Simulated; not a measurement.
Th+, 89 electrons, occupied as [Rn] 6d1 7s2 (the NIST ground configuration). Method: non-relativistic Kohn-Sham, BLYP, spin-polarised, spherical densities, point nucleus; open shells are filled with parallel spins first (spin-orbit coupling, left out, can overturn this in heavy ions); relativity is left out, which matters for an element this heavy; computed with a radial shooting solver on a logarithmic mesh with Libxc functionals.

X-ray form factor f0, the Fourier transform of the density (f0(0) = 89):

sin(theta)/lambda (1/angstrom),f0 (electrons)
0.05,87.315
0.1,83.378
0.15,78.877
0.2,74.487
0.25,70.315
0.3,66.421
0.4,59.570
0.5,53.717
0.6,48.542
0.8,40.020
1,33.668
1.25,27.511
1.5,22.555
2,16.159

Run time: the calculation behind this took 0.24 s of wall time on one thread (processor not recorded).
